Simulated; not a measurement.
Reading a saddle point

A first-order saddle point of Si2H5Cl3O, singlet, PBE0-D4/def2-TZVP, with one imaginary mode of 1143i cm⁻¹:

Si1  (-0.677, 0.788, -0.430)
Si2  (0.316, -1.474, 0.641)
Cl3  (-1.741, -0.480, -1.643)
Cl4  (-1.407, 1.223, 1.442)
Cl5  (-1.155, 2.598, -1.376)
H6  (1.131, 0.173, -0.006)
O7  (1.062, 1.074, -0.678)
H8  (1.251, -1.489, 1.811)
H9  (-1.019, -1.879, 1.146)
H10  (0.789, -2.493, -0.338)
H11  (1.450, 1.959, -0.569)
(Å)

Program: an electronic-structure code. Basis: def2-TZVPP and def2-QZVPP. Cores are frozen in the correlated methods. Extrapolation: Hartree–Fock as exp(−7.88 √X), correlation as X^−2.97.

(1) Which contacts change along the imaginary mode, and what lies on either side? (Judge from chemistry; the calculation decides.)

(2) Which side is lower, and how far does the saddle lie above each? (An estimate is asked for; the value comes from the calculation.)

The T1 diagnostic stays at or below 0.012.

## Answers

(1) The calculation gives: The step is Si₂H₃Cl₃ ([SiH3][Si]([Cl])([Cl])[Cl]) + H₂O → SiHCl₃O ([OH][Si]([Cl])([Cl])[Cl]) + SiH₄, with the molecules in contact on both sides. Shortening one way: Si1–O7, Si2–H6; lengthening the same way: Si1–Si2, H6–O7.
```tsv
pair	one side (Å)	saddle (Å)	other side (Å)
Si1–O7	3.12	1.78	1.62
Si2–H6	3.45	1.95	1.48
Si1–Si2	2.34	2.69	4.39
H6–O7	0.96	1.13	3.16
```

(2) Computed: The side with Si1–O7, Si2–H6 short is lower by 21.51 kcal/mol; the saddle lies 69.20 kcal/mol above it and 47.69 kcal/mol above the other (CCSD(T) at an estimated basis limit (MP2 extrapolated from triple and quadruple zeta, plus CCSD(T) − MP2 in triple zeta); electronic energies).

Labels in which every atom is bracketed show which atoms are joined, not bond orders.

For scale, one of the runs: CCSD(T)/def2-TZVPP, 311 basis functions, launched by `dft run in.yaml --threads 4 --pin off --events-out ev --progress --plain --max-ram 66560MiB --backend cuda --devices 0, --max-vram 37GiB`. Hardware: 4 CPU threads of an AMD EPYC 7R13 and a share of one NVIDIA H100, shared host. Wall time 9.5 s; peak host memory 0.83 GiB.
